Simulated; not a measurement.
C6H6F2O4Ti⁺, that is cis-TiF2(malonaldehydate)2 with one electron fewer: single points at one geometry.

```yaml
crystal:
  periodic: [false, false, false]
  atoms:
    - {symbol: Ti, position_ang: [1.078290, 0.018304, 1.084624]}
    - {symbol: F, position_ang: [0.897325, -0.145535, 2.824405]}
    - {symbol: F, position_ang: [2.816155, 0.208400, 0.911095]}
    - {symbol: O, position_ang: [-1.028737, -0.123502, 0.871506]}
    - {symbol: C, position_ang: [-1.870356, 0.765012, 0.555756]}
    - {symbol: C, position_ang: [-1.583995, 2.138389, 0.363876]}
    - {symbol: C, position_ang: [-0.307881, 2.645098, 0.617977]}
    - {symbol: O, position_ang: [0.715738, 1.951327, 0.959685]}
    - {symbol: H, position_ang: [-2.930834, 0.431685, 0.441297]}
    - {symbol: H, position_ang: [-2.393820, 2.827381, 0.090560]}
    - {symbol: H, position_ang: [-0.136171, 3.742688, 0.544703]}
    - {symbol: O, position_ang: [0.988041, -1.922434, 0.754174]}
    - {symbol: C, position_ang: [0.663997, -2.638997, -0.259417]}
    - {symbol: C, position_ang: [0.409207, -2.158256, -1.545421]}
    - {symbol: C, position_ang: [0.579809, -0.786865, -1.853898]}
    - {symbol: O, position_ang: [0.875700, 0.120853, -1.025663]}
    - {symbol: H, position_ang: [0.608573, -3.734670, -0.069696]}
    - {symbol: H, position_ang: [0.152389, -2.865343, -2.344991]}
    - {symbol: H, position_ang: [0.466570, -0.473516, -2.920570]}
basis:
  gaussian: {orbitals: def2-SVP, initial_orbitals: start.molden}
total_charge: 1
magnetization: {spin_polarized: true, initial_magnetization: 1}
hamiltonian: {xc: {name: BLYP}, dispersion: d4}
scf: {omitted_lower_state_checks: [starts]}
output: {orbitals: {seedname: orbitals}}
```

The file start.molden holds the orbitals of an earlier run on this structure, at another level or in another basis.

```sh
$ dft run in.yaml --threads 4 --pin off --events-out ev --progress --plain --max-ram 6963MiB
```

Shortened log:

```
Functional definition: BLYP
2544 factors; their error is unknown
mean field evaluation 1: about -43034.1380 eV, gradient 9.4e0 eV
mean field evaluation 2: about -43034.6046 eV, gradient 4.7e-1 eV
mean field evaluation 4: about -43034.4926 eV, gradient 2.6e-1 eV
mean field evaluation 8: about -43034.4931 eV, gradient 8.0e-5 eV
mean field evaluation 16: about -43034.4931 eV, gradient 1.3e-5 eV
mean field -43034.49312283 eV, -1581.4884524371 hartree, gradient 1.3e-5 eV, S^2 0.756368; 0 other end points of the search recorded, 0 dependent functions left out
reference -43034.49367725 eV, -1581.4884728113 hartree; 57, 56 occupied and 172, 173 virtual orbitals, 2544 factors
Total energy: -43035.73494937 eV, -1581.5340887205 hartree
Checks for a lower state left out: starts
```

Run time 13 s (4 threads of Arm Neoverse V1 on a shared host).

As the first input, with `hamiltonian: {xc: pbe, dispersion: d4}` (abridged; 14 s):

```
Functional definition: PBE
mean field evaluation 16: about -43010.3447 eV, gradient 5.5e-6 eV
mean field -43010.34470308 eV, -1580.6010143795 hartree, gradient 5.5e-6 eV, S^2 0.756546
Total energy: -43010.92656560 eV, -1580.6223974327 hartree
Checks for a lower state left out: starts
```

As the first input, with `gaussian: {orbitals: def2-SVP}`, `hamiltonian: {xc: pbe0, dispersion: d4}` (abridged; 22 s):

```
Functional definition: PBE0
mean field evaluation 16: about -43009.6649 eV, gradient 5.4e-2 eV
mean field evaluation 32: about -43009.6649 eV, gradient 8.1e-5 eV
mean field -43009.66491466 eV, -1580.5760326156 hartree, gradient 3.8e-5 eV, S^2 0.777354
Total energy: -43010.16625331 eV, -1580.5944564714 hartree
Checks for a lower state left out: starts
```

Geometry: PBE-D4/def2-SVP, that of the neutral singlet.
